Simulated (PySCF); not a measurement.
The PySCF input:
```python
from pyscf import gto, scf, cc

mol = gto.Mole()
mol.atom = '''
    S    -0.00000000   -0.00000000   -0.95002097
    S     0.00000000    0.00000000    0.95002097
'''
mol.basis = 'def2-sv(p)'
mol.spin = 2
mol.verbose = 4
mol.build()

mf = scf.UHF(mol)
mf.kernel()

mycc = cc.CCSD(mf)
mycc.diis_space = 10
mycc.kernel()
et = mycc.ccsd_t()
print('E(CCSD(T)) = %.10f' % (mycc.e_tot + et))
```

What does this run give for the SCF-reference HOMO energy, number of basis functions, SCF-reference dipole moment, SCF-reference Mulliken (on the basis functions themselves) charges in atom order, nuclear repulsion energy?


```json
{
  "SCF-reference HOMO energy": "-10.26 eV",
  "number_of_basis_functions": "36",
  "SCF-reference dipole moment": "0.00 D",
  "SCF-reference Mulliken (on the basis functions themselves) charges in atom order": "S1 0.00, S2 0.00",
  "nuclear_repulsion_energy": "71.2981 Eh"
}
```

These values belong to the state on which the SCF converged, which isn't shown to be the lowest.
